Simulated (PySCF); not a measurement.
Input of an EPR job (settings, then geometry in Å):

```
{"job": {"kind": "epr", "basis": "pcH-1"}, "charge": 1, "multiplicity": 2}
Si    -2.764523    -0.071894     0.776658
C     -1.355521    -1.173987    -0.026712
B      0.007290    -0.427928    -0.055474
N      0.512463     0.409605    -1.081624
C      1.801093     0.947531    -0.783541
C      2.139919     0.385494     0.600383
N      1.007642    -0.411789     0.948836
H     -2.320372     0.232451     2.137356
H     -3.953135    -0.916108     0.713537
H     -2.850941     1.139395    -0.039862
H     -1.324060    -2.087205     0.561341
H     -1.713436    -1.434332    -1.019060
H      0.097244     0.645125    -1.968844
H      2.539959     0.649913    -1.540134
H      1.780710     2.045900    -0.789379
H      3.059498    -0.215586     0.585330
H      2.305414     1.180299     1.340268
H      1.021997    -0.890568     1.834983
```

Method used: UKS B3LYP, pcH-1 on B C H N Si, non-relativistic, mean-field spin-orbit, GIAO in PySCF 2.14.0. The structure is a single GFN2-xTB conformer in the gas phase; no vibrational or solvent corrections. Couplings are sensitive to structure, and on GFN2-xTB geometries they can be far from those on DFT ones, by a factor of two or more for some ions and for spin on atoms past the first row.

Output of the driver script. Atoms in this output count from 0.

```
UKS, coarse grid
  cycle   1  E = -544.57454675  |g| = 3.10e-01
  cycle   2  E = -544.56309287  |g| = 3.32e-01
  cycle   3  E = -544.61939261  |g| = 5.05e-02
  cycle   4  E = -544.62082325  |g| = 1.38e-02
  cycle   5  E = -544.62092240  |g| = 6.13e-03
  cycle   6  E = -544.62094793  |g| = 2.21e-03
  cycle   7  E = -544.62095189  |g| = 1.68e-03
  cycle   8  E = -544.62095252  |g| = 7.52e-04
UKS, final grid
  cycle   1  E = -544.62091920  |g| = 1.97e-03
  cycle   2  E = -544.62090784  |g| = 5.32e-03
  cycle   3  E = -544.62092100  |g| = 5.70e-05
  cycle   4  E = -544.62092101  |g| = 1.75e-05
E = -544.62092101 Eh   <S^2> = 0.7635 (exact 0.7500)
g shifts (ppm)      1          2          3
  rmc          -227       -227       -227
  gc              3         42         32
  oz_so         170       2258       2935
  total         -54       2073       2739
hyperfine (MHz)  atom isotope    a_iso     a_fc   dipolar eigenvalues
    0  29Si       7.72       7.73     -0.85     -0.59      1.44
    1   13C       0.80       0.80     -1.57      0.10      1.47
    2   11B     -26.41     -26.43    -11.17      3.64      7.53
    3   14N      20.43      20.45    -23.92    -23.62     47.53
    4   13C     -22.69     -22.73     -4.23     -2.32      6.55
    5   13C     -22.67     -22.71     -4.22     -2.32      6.55
    6   14N      20.41      20.43    -23.90    -23.60     47.49
    7    1H       3.16       3.16     -1.19     -0.86      2.05
    8    1H      -2.50      -2.50     -0.53     -0.37      0.91
    9    1H       3.05       3.05     -1.19     -0.85      2.05
   10    1H      -3.65      -3.65     -1.80     -1.56      3.36
   11    1H      -3.51      -3.51     -1.81     -1.57      3.38
   12    1H     -36.27     -36.30    -28.37     -6.74     35.12
   13    1H     135.53     135.52     -5.75     -3.20      8.95
   14    1H     137.09     137.08     -5.78     -3.22      9.00
   15    1H     136.63     136.63     -5.74     -3.22      8.95
   16    1H     135.81     135.81     -5.78     -3.20      8.98
   17    1H     -36.25     -36.28    -28.37     -6.74     35.10
```

|g| in the SCF lines is the orbital gradient. In the g block, columns 1 to 3 are the principal axes in rising order; rmc is the relativistic mass correction, gc the gauge correction and oz_so the orbital-Zeeman/spin–orbit term. a_fc is the Fermi-contact part of a_iso, the rest being spin–orbit.

Question: What does the output say about convergence, stability and spin contamination?

Answer: The SCF converged after 12 cycles in all, 8 of them on the coarse grid; no stability test was run. The unrestricted determinant has ⟨S²⟩ = 0.7635 (exact 0.7500), so spin contamination is small.

Question: What are the principal g values and g_iso?

Answer: Adding the total shifts to 2.002319 gives 2.00227, 2.00439, 2.00506; their mean shift is 1586 ppm, so g_iso = 2.00391.

Question: Which couplings shape the isotropic spectrum at natural abundance (0.05 mT or more)? Keep the log's numbering.

Answer: atoms 13, 14, 15, 16 (1H, I = 1/2): mean 136.3 MHz = 4.86 mT in magnitude, a 1:4:6:4:1 quintet; atoms 12, 17 (1H, I = 1/2): mean -36.3 MHz = 1.29 mT in magnitude, a 1:2:1 triplet; atom 2 (11B, I = 3/2): -26.4 MHz = 0.94 mT in magnitude, a 1:1:1:1 quartet; atoms 3, 6 (14N, I = 1): mean 20.4 MHz = 0.73 mT in magnitude, a 1:2:3:2:1 quintet; atoms 10, 11 (1H, I = 1/2): mean -3.6 MHz = 0.13 mT in magnitude, a 1:2:1 triplet. Together 900 lines to first order. Class means assume fast exchange of nuclei equivalent by connectivity; if that motion is slow, each nucleus keeps its own coupling. Main isotope only: 11B (natural samples also hold 20 % 10B, magnetic too, which adds its own pattern).

The species is `[SiH3]CB1NCC[NH+]1` [radical] (charge +1). The run used 295 basis functions and 12 iterations of the response equations. N7, the radical centre as drawn in `[SiH3]CB1NCC[NH+]1`, holds a spin population of +0.50 out of 1.
Labels such as C1 count atoms from 1, the log's own numbers from 0.

The PySCF run behind this (18 atoms in its input) took 3.2 min of wall time on one thread of AMD EPYC, with a peak memory of 0.97 GiB. The host was shared with other jobs, which can slow a run.
